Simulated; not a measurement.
```yaml
crystal:
  periodic: [false, false, false]
  atoms:
    - {symbol: Co, position_ang: [0.000728, -0.002986, 0.002845]}
    - {symbol: Cl, position_ang: [1.938270, -0.213039, -0.722032]}
    - {symbol: Cl, position_ang: [-1.938998, 0.216015, 0.719187]}
basis:
  gaussian: {orbitals: def2-TZVPD, initial_orbitals: start.molden}
total_charge: -1
hamiltonian: {xc: r2scan, dispersion: d4}
scf: {omitted_lower_state_checks: [starts]}
output: {orbitals: {seedname: orbitals}}
```

The file start.molden holds the orbitals of an earlier run on this structure, at another level or in another basis.

```sh
$ dft run in.yaml --threads 4 --pin off --events-out ev --progress --plain --max-ram 3916MiB
```

Output, abridged:

```
Functional definition: r2SCAN
1023 factors; their error is unknown
mean field evaluation 1: about -62674.2738 eV, gradient 9.6e0 eV
mean field evaluation 2: about -62674.3804 eV, gradient 4.8e-1 eV
mean field evaluation 4: about -62674.3616 eV, gradient 1.5e-1 eV
mean field evaluation 8: about -62674.3619 eV, gradient 4.1e-4 eV
mean field evaluation 16: about -62674.3619 eV, gradient 4.2e-3 eV
mean field evaluation 32: about -62674.3619 eV, gradient 7.0e-4 eV
Error: the lowest state found, at -62674.361871321 eV with a gradient of 1.29e-3 eV, was not shown to be a converged minimum: no further step was taken; its lowest curvature is 1.65e-3 eV
```

Task: Can the result of this run be used?

Result: No. The run stopped with an error.

Time and hardware: the r2SCAN-D4/def2-TZVPD single point behind this (3 atoms in its input) lasted 27 s of wall time on 4 threads of Arm Neoverse V1. The host was shared with other jobs. The program was a development build.
